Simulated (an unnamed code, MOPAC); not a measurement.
C7H18F3N3Sn, SMILES `C[N](C)[Sn]([N](C)C)([N](C)C)[C](F)(F)F`, neutral singlet in the gas phase. In the def2 sets core potentials replace the inner electrons of Sn.

Z-matrix (Å, degrees):
```
Sn
N 1 2.0175
C 2 1.4394 1 120.35
H 3 1.1008 2 110.43 1 -21.96
H 3 1.1077 4 107.59 2 121.15
H 3 1.1103 4 107.75 5 114.99
C 2 1.4395 3 114.93 4 -178.51
H 7 1.1008 2 110.43 3 178.56
H 7 1.1077 8 107.59 2 -121.15
H 7 1.1103 8 107.75 9 -114.99
N 1 2.0321 2 102.89 3 38.63
C 11 1.4395 1 121.48 2 -153.37
H 12 1.1003 11 111.30 1 30.22
H 12 1.1073 13 106.90 11 -120.62
H 12 1.1110 13 107.50 14 -114.39
C 11 1.4404 12 114.19 13 -178.41
H 16 1.1018 11 110.67 12 178.07
H 16 1.1075 17 107.10 11 120.64
H 16 1.1112 17 107.74 18 114.66
N 1 2.0322 2 102.87 3 165.67
C 20 1.4395 1 121.43 2 153.94
H 21 1.1003 20 111.30 1 -30.31
H 21 1.1073 22 106.90 20 120.62
H 21 1.1110 22 107.50 23 114.39
C 20 1.4405 21 114.18 22 178.44
H 25 1.1017 20 110.65 21 -178.22
H 25 1.1075 26 107.11 20 -120.64
H 25 1.1112 26 107.75 27 -114.68
C 1 2.2128 2 117.94 3 -77.85
F 29 1.3391 1 111.52 2 -60.14
F 29 1.3392 30 107.34 22 173.83
F 29 1.3451 30 106.92 31 -114.43
```
Charge 0, spin multiplicity 1.

All levels are single points at this geometry (PBE0-D3(BJ)/def2-SVP); Pople sets use spherical d functions. Orbital energies aren't observables, and empty levels follow the basis.

PBE0-D3(BJ)/def2-SVP in the unnamed code gives dipole (D) = 1.88.

Q: Estimate the dipole (D) from each of these levels: CAM-B3LYP-D3(BJ)/def2-SVP in the unnamed code; AM1 in MOPAC; PM3 in MOPAC; PM6 in MOPAC; PM7 in MOPAC.

A: 
| level | dipole (D) |
|---|---|
| CAM-B3LYP-D3(BJ)/def2-SVP in the unnamed code | 1.91 |
| AM1 in MOPAC | 2.70 |
| PM3 in MOPAC | 3.55 |
| PM6 in MOPAC | 3.57 |
| PM7 in MOPAC | 3.39 |
